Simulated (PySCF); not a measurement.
Magnetisability: SMILES c1cc(C=C)sc1F, C6H5FS

Geometry:
| atom | x (Å) | y (Å) | z (Å) |
| --- | --- | --- | --- |
| C1 | 2.447 | 0.928 | 0.050 |
| C2 | 1.645 | -0.132 | 0.095 |
| C3 | 0.210 | -0.086 | 0.015 |
| C4 | -0.655 | -1.145 | 0.061 |
| C5 | -2.013 | -0.781 | -0.040 |
| C6 | -2.151 | 0.563 | -0.163 |
| F7 | -3.297 | 1.235 | -0.280 |
| S8 | -0.653 | 1.422 | -0.159 |
| H9 | 2.052 | 1.925 | -0.054 |
| H10 | 3.516 | 0.832 | 0.115 |
| H11 | 2.056 | -1.128 | 0.200 |
| H12 | -0.325 | -2.163 | 0.165 |
| H13 | -2.838 | -1.468 | -0.024 |

Method: GIAO LC-wPBE/6-31++G** magnetisability, rotational g tensor and spin-rotation constants, non-relativistic, gas phase (PySCF 2.14.0). Geometry: GFN2-xTB.

Problem. How diamagnetic is it, and how anisotropic?

Solution. Isotropic -1196 × 10⁻³⁰ J/T², or -72.0 × 10⁻⁶ cm³/mol; principal values -1645, -1010, -932 × 10⁻³⁰ J/T², anisotropy 677 × 10⁻³⁰ J/T² (root of half the summed squared differences of the principal values). The susceptibility is in cgs units.

Problem. Split it along the inertial axes a, b, c into diamagnetic and paramagnetic parts about the centre of mass, with the quadrupole moment.

Solution. 
```
axis  χ (10⁻⁶ cm³/mol)  diamagnetic (10⁻⁶ cm³/mol)  paramagnetic (10⁻⁶ cm³/mol)  summed x² of all electrons (Å²)  quadrupole Θ (D Å)
   a             -60.6                      -371.5                        310.9                            229.9               +1.00
   b             -56.4                     -1025.6                        969.2                             75.7               +6.35
   c             -99.1                     -1296.7                       1197.6                             11.8               -7.35
```
Anisotropies 2χaa − χbb − χcc = +34.3 and 2χbb − χaa − χcc = +46.8 × 10⁻⁶ cm³/mol. Θ is traceless in Buckingham's convention.

Problem. And the rotational g tensor?

Solution. 
```tsv
axis	rotational constant (GHz)	g	nuclear part	electronic part
a	4.3652	-0.0651	0.5725	-0.6376
b	1.2340	-0.0226	0.5392	-0.5619
c	0.9621	+0.0053	0.5466	-0.5413
```
Asymmetric top; isotopes 12C, 19F, 1H, 32S; no vibrational averaging.

Timing: the PySCF run behind this (13 atoms in its input) took 53 s of wall time on one thread of Arm Neoverse V1, with a peak memory of 0.84 GiB. The host was shared, so the time is rough.
